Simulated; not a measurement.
Reactions of CH₅AlOSe, SMILES `[CH3][Al]([OH])[SeH]`.

Computed with an electronic-structure code on PBE0-D4/def2-TZVP structures; ΔE is electronic, products minus reactants. CCSD(T)/CBS adds triple-zeta CCSD(T) − MP2 to the extrapolated MP2 energy (def2 sets, frozen cores). This one scheme is used for every species. Elements past krypton have def2 core potentials. For Ga, Ge, In, Se outer-core shells are correlated without core-valence functions, which leaves a few kJ/mol of doubt a bond. Scalar relativity is left out up to krypton. One conformer a species, not always the lowest. Close contacts that the SMILES don't draw, and that count in the energies: Ga···O 2.10 Å in `[CH3][Al]([OH])[Se][GaH2]`.

Task: Order these by ΔE at CCSD(T)/CBS, lowest first. (Estimate.)
A. `[CH3][Al]([OH])[SeH]` + H–F → `[CH3][Al]([OH])[F]` + H₂Se
B. `[CH3][Al]([OH])[SeH]` + `[CH3][In]([SH])[Cl]` → `[CH3][Al]([OH])[SH]` + `[CH3][In]([Cl])[SeH]`
C. `[CH3][Al]([OH])[SeH]` + `[GaH2][SeH]` → `[CH3][Al]([OH])[Se][GaH2]` + H₂Se
D. `[CH3][Al]([OH])[SeH]` + `[SiH3]B1CN1` → `[SiH3]B1NC1[SeH]` + `[CH3][AlH][OH]`
E. `[CH3][Al]([OH])[SeH]` + H₂S → `[CH3][Al]([OH])[SH]` + H₂Se
F. `[CH3][Al]([OH])[SeH]` + `[F][GeH2][F]` → `[F][GeH]([F])[SeH]` + `[CH3][AlH][OH]`
G. `[CH3][Al]([OH])[SeH]` + `OPO` → `OP(O)[SeH]` + `[CH3][AlH][OH]`
H. `[CH3][Al]([OH])[SeH]` + H₂ → H₂Se + `[CH3][AlH][OH]`

Result: A (-65.4 kJ/mol), C (-36.4 kJ/mol), B (-14.8 kJ/mol), E (+7.3 kJ/mol), F (+68.3 kJ/mol), G (+100.0 kJ/mol), H (+109.2 kJ/mol), D (+158.7 kJ/mol).

Largest T1 diagnostic: 0.014, for `[SiH3]B1CN1`.

Wall-clock times of runs on species here (2 to 11 atoms): PBE0-D4/def2-TZVP relaxation (18 runs), 0.15 s to 2.1 min each on 2 to 4 threads, plus one NVIDIA H100 GPU for one of the runs; PBE0-D4/def2-TZVP vibrational analysis (18 runs), 0.15 s to 3.2 min each on 2 to 4 threads, plus one NVIDIA H100 GPU for one of the runs. They ran on various AMD EPYC, Arm Neoverse and Intel Xeon processors (where recorded). Some hosts and some GPUs were shared, so the times are rough. The program was a development build.
